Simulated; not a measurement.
Program: an electronic-structure code. Geometries: PBE0-D4/def2-TZVP. ΔE: electronic, gas phase. CCSD(T)/CBS is the MP2 limit (def2-TZVPP, def2-QZVPP) plus CCSD(T) − MP2 in def2-TZVPP, frozen cores. Functionals use def2-TZVPP. HSE06 is defined as in plane-wave codes. For Ga outer-core shells are correlated without core-valence functions, which leaves a few kJ/mol of doubt a bond. Scalar relativity is left out up to krypton. One conformer a species, not always the lowest.

`[CH3][Ga]([CH3])[C]#N` + `CCCCCCC` → `CCCCCCCC#N` + `[CH3][GaH][CH3]`  (formal exchange of groups at a C–Ga bond)

```tsv
level	ΔE (kJ/mol)	difference from CCSD(T)/CBS
PBE-D4	61.8	-12.3
revPBE-D4	62.9	-11.2
PBE0-D4	63.3	-10.8
HSE06-D4	63.4	-10.7
CAM-B3LYP-D4	67.3	-6.8
ωB97X-V	67.7	-6.4
B2PLYP	72.1	-2.0
PBE	61.9	-12.2
BLYP	68.3	-5.8
r2SCAN	66.5	-7.6
r2SCANh	66.6	-7.5
MP2/def2-SVP	70.5	-3.6
CCSD(T)/def2-SVP	68.9	-5.2
MP2/def2-TZVPP	76.5	2.4
HF/CBS(def2)	72.8	-1.3
MP2/CBS(def2)	75.3	1.2
CCSD(T)/CBS	74.1	0
```

Largest T1 diagnostic among the species: 0.012.

At CCSD(T), def2-SVP lies −5.2 kJ/mol from the extrapolated value and def2-TZVPP +1.2 kJ/mol. Leaving LDA and LC-ωPBE aside and taking each functional with its dispersion term where it has one, the values, not all of them listed here, spread over 12.2 kJ/mol, from B97M-V to B2PLYP. LDA lies −11.9 kJ/mol from PBE without D4.

CCSD(T)/CBS has its own doubt, a few kJ/mol and more with outer-core shells, so smaller differences from it don't rank the levels.

Wall times of runs on species here (10 to 24 atoms): revPBE-D4/def2-TZVPP single point (4 runs), 1.2 to 21 s each on 2 to 5 threads, plus one NVIDIA H100 GPU for 2 of the runs; PBE0-D4/def2-TZVP vibrational analysis (2 runs), 83 to 84 s each on 2 threads, plus one NVIDIA H100 GPU for one of the runs. The processor was AMD EPYC 7R13 (where recorded). Some hosts and some GPUs were shared, and the program was a development build.
